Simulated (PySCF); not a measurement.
Compound: B(AsH3)Me3, C3H12AsB.
Bonds: B1–As2, B1–C6, B1–C10, B1–C14. Hydrogens: H3, H4, H5 on As2; H7, H8, H9 on C6; H11, H12, H13 on C10; H15, H16, H17 on C14.

The calculation used PBE0-D3(BJ)/def2-SVP geometry optimisation, gas phase (PySCF 2.14.0).

List the bond lengths and angles at this level.

| bond | length (Å) |
| --- | --- |
| B1–As2 | 2.249 |
| B1–C6, B1–C10, B1–C14 | 1.611 |
| As2–H3, As2–H4, As2–H5 | 1.515 |
| C6–H7 and 8 like bonds | 1.104 |

Bonds in one row agree within 0.01 Å and their mean is given. A selection of angles:
| angle | degrees |
| --- | --- |
| As2–B1–C6 | 102.0 |
| C6–B1–C10 | 115.9 |
| B1–As2–H3 | 119.9 |
| H3–As2–H4 | 97.2 |
| B1–C6–H7 | 114.7 |
| B1–C6–H8 | 106.9 |
| B1–C6–H9 | 114.2 |
| H7–C6–H8 | 106.1 |
| H7–C6–H9 | 108.2 |

All 3 B–C bonds measure 1.611 Å. B1 (boron bonded to As and 3 C) is distorted tetrahedral (angles from 101.8° to 116.0°). As2 (arsenic bonded to B and 3 H) is distorted tetrahedral (angles from 97.2° to 120.4°).

Point group: C3v (tolerance 0.08 Å). PBE0-D3(BJ)/def2-SVP frequencies: not computed here.

The PBE0-D3(BJ)/def2-SVP geometry optimisation behind this (17 atoms in its input) took 1.8 min (wall time) on one thread of Intel Xeon at 2.7 GHz, with a peak memory of 0.66 GiB. The host was shared with other jobs.
